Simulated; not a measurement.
Results of a calculation; reference values are marked as such.
Cm3+, configuration [Rn] 5f7. Level of theory: scalar-relativistic Kohn-Sham, PBE, spin-polarised, spherical densities, finite nucleus; open shells are filled with parallel spins first (spin-orbit coupling, left out, can overturn this in heavy ions); Fermi nuclear charge, rms radius 5.8153 fm (a radial shooting solver on a logarithmic mesh with Libxc functionals). Some entries of the table are withheld. Estimate them.

orbital,occ.,eigenvalue (hartree),r(max) (bohr)
1s down,1,-4730.594,0.007511
1s up,1,-4730.594,0.007511
2s up,1,-900.1119,0.04519
2s down,1,-900.1111,0.04519
2p up,3,-736.8056,0.03909
2p down,3,-736.8048,0.03909
3s up,1,-231.1523,0.1283
3s down,1,-231.1216,0.1282
3p up,3,-186.2588,0.1321
3p down,3,-186.2264,0.1321
3d up,5,-149.7181,0.1082
3d down,5,-149.6928,0.1082
4s up,1,-61.10293,0.2849
4s down,1,-61.08334,0.2849
4p up,3,-46.45457,0.3065
4p down,3,-46.43845,0.3065
4d up,5,-32.55903,0.3091
4d down,5,-32.54108,0.3092
4f up,7,-18.16031,0.2662
4f down,7,-18.13111,0.2664
5s up,1,-14.63113,0.5858
5s down,1,-14.53397,0.5848
5p up,3,-10.01848,0.6531
5p down,3,-9.89147,0.6515
5d up,5,(1),0.7325
5d down,5,(2),0.7297
6s up,1,-2.99192,1.230
6s down,1,-2.84699,1.236
6p up,3,-1.86596,(3)
6p down,3,-1.75920,(4)
5f up,7,(5),0.9179
5f down,0,(6),0.9160

Answer. 
(1) 5d up eigenvalue (hartree): -5.38481
(2) 5d down eigenvalue (hartree): -5.23149
(3) 6p up r(max) (bohr): 1.472
(4) 6p down r(max) (bohr): 1.490
(5) 5f up eigenvalue (hartree): -1.18591
(6) 5f down eigenvalue (hartree): -1.03301

The run behind this took 0.35 s of wall time on one thread (processor not recorded).
